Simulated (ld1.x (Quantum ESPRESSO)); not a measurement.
**Building the PAW potential for Ac (Z = 89) (PBEsol, scalar-relativistic).**

Ac, PAW, made with ld1.x (Quantum ESPRESSO) 7.5 (PBEsol, scalar-relativistic). Core [Xe] 4f14 5d10, reference 6s2 6p6 6d1 7s2 7p0. Waves: 6s (bound): rcut 2.35, rcutus 2.70 bohr; 7s (bound): rcut 2.35, rcutus 2.70 bohr; 6p (bound): rcut 2.85, rcutus 3.80 bohr; 7p (bound, empty): rcut 2.85, rcutus 3.80 bohr; 6d (bound): rcut 2.15, rcutus 2.85 bohr; 6d channel at 0.3 Ry: rcut 2.15, rcutus 2.85 bohr; 5f channel at 0.1 Ry: rc 2.80 bohr. Local part: the f channel. Core correction: Bessel-smoothed model core inside 1.90 bohr. Augmentation charge: BESSEL, radius 2.00 bohr.

All-electron outer shells of the reference configuration (PBEsol, scalar-relativistic, ld1.x):

```json
{"shell": "5p", "level (eV)": "-175.06", "outermost node (bohr)": "0.43", "outermost maximum (bohr)": "0.75"}
{"shell": "5d", "level (eV)": "-80.10", "outermost node (bohr)": "0.45", "outermost maximum (bohr)": "0.86"}
{"shell": "6s", "level (eV)": "-40.65", "outermost node (bohr)": "0.83", "outermost maximum (bohr)": "1.45"}
{"shell": "6p", "level (eV)": "-20.14", "outermost node (bohr)": "0.95", "outermost maximum (bohr)": "1.75"}
{"shell": "7s", "level (eV)": "-3.97", "outermost node (bohr)": "1.90", "outermost maximum (bohr)": "3.76"}
{"shell": "6d", "level (eV)": "-2.27", "outermost node (bohr)": "1.17", "outermost maximum (bohr)": "2.65"}
{"shell": "7p", "level (eV)": "-1.16", "outermost node (bohr)": "2.40", "outermost maximum (bohr)": "5.20"}
```

Results:

| Item | Value |
| --- | --- |
| Ghost test | ghost state, extra bound levels that the all-electron valence spectrum of the same l lacks: s at -153.6 eV (p, d not tested); a true bound ghost makes a file unfit for plane-wave use (spherical-Bessel basis up to 400 Ry, 20 bohr box) |
| Configuration tests | test run stopped at test 2 of 7 (negative rho) |
| Lowest eigenvalue of the overlap operator | -0.79 (d channel); it is negative, so in a basis up to 400 Ry S is not positive definite and the file is unfit for use |

Note: ghost state, extra bound levels that the all-electron valence spectrum of the same l lacks: s at -153.6 eV (p, d not tested). A true bound ghost makes a file unfit for plane-wave use. Its overlap operator is not positive definite in a basis up to 400 Ry (lowest eigenvalue p -0.56, d -0.79), so the file is unfit for use: the generalised eigenproblem breaks down once the basis is large enough, and its test numbers describe a broken file.

Generation and tests took about 2.1 s on one core of a shared server CPU.
